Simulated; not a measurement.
Sg4+, configuration [Rn] 5f14 6d2.

Calculated with a radial shooting solver on a logarithmic mesh with Libxc functionals: Dirac Kohn-Sham, PBE, spin-unpolarised, spherical densities, point nucleus; open shells are shared between the two j in proportion to 2j + 1.

Energy parts (hartree):
| part | energy |
|---|---|
| total | -40825.0684 |
| kinetic | 55849.1069 |
| electron-nucleus | -110704.2333 |
| Hartree | 14659.1817 |
| exchange-correlation | -629.1236 |

Orbitals (lengths in bohr, moments of r in powers of bohr):
orbital  occ.  eigenvalue (hartree)   <1/r>  small-component weight
1s1/2       2             -6099.713   165.8                1.81e-01
2s1/2       2             -1208.193   43.44                4.39e-02
2p1/2       2             -1168.711   43.14                4.41e-02
2p3/2       4             -874.8453   26.91                3.45e-02
3s1/2       2             -319.3137   15.37                1.53e-02
3p1/2       2             -301.6855   15.21                1.53e-02
3p3/2       4             -231.4981   10.88                1.25e-02
3d3/2       4             -205.8421   10.78                1.24e-02
3d5/2       6             -193.1005   10.07                1.17e-02
4s1/2       2             -89.14688   6.554                5.86e-03
4p1/2       2             -80.95283   6.416                5.75e-03
4p3/2       4             -61.40767   4.943                4.66e-03
4d3/2       4             -49.14527   4.774                4.44e-03
4d5/2       6             -45.82815   4.521                4.20e-03
4f5/2       6             -29.68448   4.297                3.85e-03
4f7/2       8             -28.73272   4.203                3.76e-03
5s1/2       2             -22.74239   2.998                2.13e-03
5p1/2       2             -19.26365   2.875                2.01e-03
5p3/2       4             -13.93782   2.304                1.58e-03
5d3/2       4              -9.01446   2.091                1.35e-03
5d5/2       6              -8.24399   1.986                1.26e-03
6s1/2       2              -4.81793   1.278                5.62e-04
6p1/2       2              -3.69478   1.156                4.71e-04
6p3/2       4              -2.74407  0.9197                3.25e-04
5f5/2       6              -2.64250   1.546                8.04e-04
5f7/2       8              -2.50584   1.503                7.68e-04
6d3/2     0.8              -1.51934  0.6897                1.83e-04
6d5/2     1.2              -1.44132  0.6542                1.67e-04

The highest occupied level is 6d5/2 at -39.220 eV. The density falls to 0.001 e/bohr^3 at r = 3.38 bohr.

Timing: the calculation behind this took 0.31 s of wall time on one thread (processor not recorded).
